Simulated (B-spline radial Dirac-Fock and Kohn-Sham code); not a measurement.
# Electron momentum distribution of Pu²⁷⁺: Compton profiles

System: Pu²⁷⁺, [Kr] 4d10 4f14 5s2 5p5.

Input file task.json (cfg lists n, l and occupation; rrms is the nuclear radius in fm):

```json
{"items": [{
  "Z": 94,
  "q": 27,
  "cfg": [[1, 0, 2], [2, 0, 2], [2, 1, 6], [3, 0, 2], [3, 1, 6], [3, 2, 10], [4, 0, 2], [4, 1, 6], [4, 2, 10], [4, 3, 14], [5, 0, 2], [5, 1, 5]],
  "A": 244,
  "rrms": 5.8948,
  "do": ["scatter"],
  "s": [0.0, 0.04, 0.05, 0.06, 0.08, 0.09, 0.11, 0.14, 0.17, 0.21, 0.26, 0.31, 0.38, 0.47, 0.57, 0.7, 0.86, 1.05, 1.29, 1.58, 1.94, 2.37, 2.9],
  "pz": [0, 0.1, 0.2, 0.3, 0.4, 0.5, 0.6, 0.8, 1.0, 1.2, 1.4, 1.6, 1.8, 2.0, 2.5, 3.0, 4.0, 5.0, 7.0, 10.0, 15.0, 20.0, 30.0, 40.0, 60.0, 100.0],
  "hv_scatter": [1000, 2000, 5000, 8047.8, 10000, 20000, 200000, 1000000]
}]}
```

Command: `python xray_run.py task.json out`

The computed values come from a radial finite-basis atomic code: the impulse approximation on Dirac-Fock orbitals of the configuration average with a finite nucleus. pz is in atomic units of momentum; subshell profiles are per electron, for a selection of subshells; open shells are spread over both j values by their weights.

```
 pz   J total  J 1s1/2   J 4p3/2   J 5p3/2
1.6     3.378  0.00717    0.0755     0.127
1.8     3.305  0.00717    0.0751     0.121
  2     3.227  0.00717    0.0745     0.113
2.5     3.020  0.00717    0.0723    0.0898
  3     2.815  0.00716    0.0688    0.0648
  4     2.474  0.00715    0.0583    0.0281
  5     2.221  0.00713    0.0447    0.0158
  7     1.742  0.00709    0.0200    0.0136
 10     1.089  0.00700   0.00639   0.00372
 15    0.5528  0.00678   0.00508   0.00161
 20    0.3167  0.00649   0.00204  0.000772
 30    0.1279  0.00577  0.000396  0.000117
 40   0.06213  0.00494  0.000352  0.000104
 60   0.02063  0.00335  0.000113  3.44e-05
100  0.004956  0.00138  8.63e-06  2.61e-06
```

Question: What is the peak value J(0), and which subshell contributes most to it?

Answer: J(0) = 3.663. The 5p3/2 subshell gives the largest part, 13 %.

Mean momentum ⟨p⟩ by subshell (a.u.): 1s1/2 116, 2s1/2 41.2, 2p1/2 53.4, 2p3/2 42.4, 3s1/2 20.4, 3p1/2 24.2, 3p3/2 21.0, 3d3/2 25.2, 3d5/2 24.2, 4s1/2 11.0, 4p1/2 12.4, 4p3/2 11.0, 4d3/2 12.4, 4d5/2 12.1, 4f5/2 13.3, 4f7/2 13.1, 5s1/2 6.14, 5p1/2 6.69, 5p3/2 6.18.
